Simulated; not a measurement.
Values are calculated unless marked as measured or tabulated.
All-electron atom: Rn3+ in [Hg] 6p2.5 7s0.5 (fractional occupations, a model configuration). Level of theory: Dirac Kohn-Sham, revPBE, spin-unpolarised, spherical densities, finite nucleus; open shells fill j = l - 1/2 first; Fermi nuclear charge, rms radius 5.6915 fm (a radial shooting solver on a logarithmic mesh with Libxc functionals).

Unscreened Slater integrals over Kohn-Sham orbitals (hartree). Large and small components are both included. Empty in this configuration: 6d3/2.

| integral | value |
|---|---|
| F0(7s1/2,7s1/2) | 0.23401 |
| F0(7s1/2,6p3/2) | 0.27717 |
| G1(7s1/2,6p3/2) | 0.037336 |
| F0(7s1/2,6p1/2) | 0.28202 |
| G1(7s1/2,6p1/2) | 0.026695 |
| F0(7s1/2,6s1/2) | 0.28729 |
| G0(7s1/2,6s1/2) | 0.016104 |
| F0(7s1/2,6d3/2) | 0.25625 |
| G2(7s1/2,6d3/2) | 0.093267 |
| F0(6p3/2,6p3/2) | 0.40723 |
| F2(6p3/2,6p3/2) | 0.22429 |
| F0(6p3/2,6p1/2) | 0.42636 |
| G2(6p3/2,6p1/2) | 0.22607 |
| F0(6p3/2,6s1/2) | 0.44658 |
| G1(6p3/2,6s1/2) | 0.27069 |
| F0(6p3/2,6d3/2) | 0.33503 |
| F2(6p3/2,6d3/2) | 0.16600 |
| G1(6p3/2,6d3/2) | 0.18487 |
| G3(6p3/2,6d3/2) | 0.11699 |
| F0(6p1/2,6p1/2) | 0.44995 |
| F0(6p1/2,6s1/2) | 0.47549 |
| G1(6p1/2,6s1/2) | 0.32469 |
| F0(6p1/2,6d3/2) | 0.34359 |
| G1(6p1/2,6d3/2) | 0.15218 |
| F0(6s1/2,6s1/2) | 0.50768 |
| F0(6s1/2,6d3/2) | 0.35224 |
| G2(6s1/2,6d3/2) | 0.087936 |
| F0(6d3/2,6d3/2) | 0.29554 |
| F2(6d3/2,6d3/2) | 0.16065 |

The calculation behind this took 0.26 s on one thread of Arm Neoverse N1. The host was shared with other jobs, which can slow a run.
